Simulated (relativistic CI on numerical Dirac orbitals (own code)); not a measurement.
**Forbidden lines of Rn³⁴⁺**

Method of calculation: Dirac-Coulomb-Breit CI, KLI orbitals optimised for each configuration, model QED, unscaled Slater integrals (own radial code, finite nucleus).

Configurations in the expansion (outside the closed core [Ar] 3d10): 4s²4p⁶4d¹⁰4f⁶, 4s²4p⁶4d⁹4f⁷, 4s²4p⁶4d¹⁰4f⁵5s, 4s²4p⁶4d¹⁰4f⁵5p, 4s²4p⁶4d¹⁰4f⁴5s², 4s²4p⁵4d¹⁰4f⁷, 4s²4p⁶4d¹⁰4f⁴5s5p, 4s²4p⁶4d¹⁰4f⁵6p, 4p⁶4d¹⁰4f⁸. Levels of other configurations are missing.

```tsv
λ vac (Å)	Lower	Upper	Type	A (s⁻¹)	gf	Branching (%)
734.25	4s²4p⁶4d¹⁰4f⁶ ⁷F2 [3]	4s²4p⁶4d¹⁰4f⁶ ⁵G3 [32]	M1	3.10e+03	1.75e-06	22.3
855.27	4s²4p⁶4d¹⁰4f⁶ ⁷F3 [4]	4s²4p⁶4d¹⁰4f⁶ ⁵G4 [31]	M1	2.33e+03	2.30e-06	30.0
1017.5	4s²4p⁶4d¹⁰4f⁶ ⁵D1 [2]	4s²4p⁶4d¹⁰4f⁶ ³F2 [11]	M1	7.57e+03	5.88e-06	80.0
1029.6	4s²4p⁶4d¹⁰4f⁶ ⁷F3 [4]	4s²4p⁶4d¹⁰4f⁶ ⁵G2 [23]	M1	5.41e+03	4.30e-06	54.0
1068.3	4s²4p⁶4d¹⁰4f⁶ ⁷F4 [6]	4s²4p⁶4d¹⁰4f⁶ ⁵D3 [26]	M1	9.95e+03	1.19e-05	81.7
1111.2	4s²4p⁶4d¹⁰4f⁶ ⁷F5 [8]	4s²4p⁶4d¹⁰4f⁶ ⁵K6 [29]	M1	2.70e+03	6.50e-06	50.4
1242.7	4s²4p⁶4d¹⁰4f⁶ ⁵G6 [5]	4s²4p⁶4d¹⁰4f⁶ ⁵G5 [21]	M1	3.81e+03	9.71e-06	94.9
1273.6	4s²4p⁶4d¹⁰4f⁶ ⁷F2 [3]	4s²4p⁶4d¹⁰4f⁶ ³G3 [12]	M1	4.11e+03	7.00e-06	63.5
1332.6	4s²4p⁶4d¹⁰4f⁶ ⁷F3 [4]	4s²4p⁶4d¹⁰4f⁶ ⁵D2 [16]	M1	5.23e+03	6.96e-06	80.2
1430.2	4s²4p⁶4d¹⁰4f⁶ ⁷F3 [4]	4s²4p⁶4d¹⁰4f⁶ ³H4 [14]	M1	2.13e+03	5.88e-06	41.2
1459.0	4s²4p⁶4d¹⁰4f⁶ ⁷F2 [3]	4s²4p⁶4d¹⁰4f⁶ ⁷F1 [10]	M1	1.02e+04	9.72e-06	86.5
1520.5	4s²4p⁶4d¹⁰4f⁶ ³F2 [11]	4s²4p⁶4d¹⁰4f⁶ ⁵G3 [32]	M1	6.74e+03	1.64e-05	48.5
1571.9	4s²4p⁶4d¹⁰4f⁶ ⁵D1 [2]	4s²4p⁶4d¹⁰4f⁶ ⁷F0 [7]	M1	1.72e+04	6.37e-06	100.0
1643.6	4s²4p⁶4d¹⁰4f⁶ ⁵G6 [5]	4s²4p⁶4d¹⁰4f⁶ ⁵L7 [13]	M1	2.92e+03	1.78e-05	89.4
1660.8	4s²4p⁶4d¹⁰4f⁶ ⁷F3 [4]	4s²4p⁶4d¹⁰4f⁶ ³G3 [12]	M1	2.31e+03	6.69e-06	35.7
1752.4	4s²4p⁶4d¹⁰4f⁶ ⁷F4 [6]	4s²4p⁶4d¹⁰4f⁶ ³H4 [14]	M1	3.00e+03	1.24e-05	57.9
1984.3	4s²4p⁶4d¹⁰4f⁶ ⁷F5 [8]	4s²4p⁶4d¹⁰4f⁶ ⁷F5 [15]	M1	3.41e+03	2.21e-05	63.0
2019.6	4s²4p⁶4d¹⁰4f⁶ ⁷F5 [15]	4s²4p⁶4d¹⁰4f⁶ ⁵K5 [35]	M1	4.29e+03	2.89e-05	55.3
2216.5	4s²4p⁶4d¹⁰4f⁶ ⁷F6 [9]	4s²4p⁶4d¹⁰4f⁶ ⁵L6 [20]	M1	4.33e+03	4.15e-05	92.2
2844.6	4s²4p⁶4d¹⁰4f⁶ ⁵G6 [5]	4s²4p⁶4d¹⁰4f⁶ ⁷F6 [9]	M1	2.51e+03	3.95e-05	94.6
```

Terms are leading LS components. Brackets give the number of a level in order of energy, since labels repeat. The list gives strong lines, with weight on those to low levels, among the lowest 400 of 9685 levels, so that lines to higher ones, which can be the strongest, are missing. Levels whose partners in the same complex of configurations lie outside the list can be far off, and so can their lines. Rates are taken at the computed energies, electric ones in the length gauge.

At this charge energies of transitions that change n are usually good to better than 1 %, and those within a shell (Δn = 0) to a few per cent. Terms inside the open d or f shell come out 10 to 20 % too wide with unscaled integrals.

LS names give the leading component of a level, which can be under half, so a name can repeat, a term be missing and a line seem to break the LS rules.

Cost: the calculation behind this took 13 s of wall time on one thread (processor not recorded).
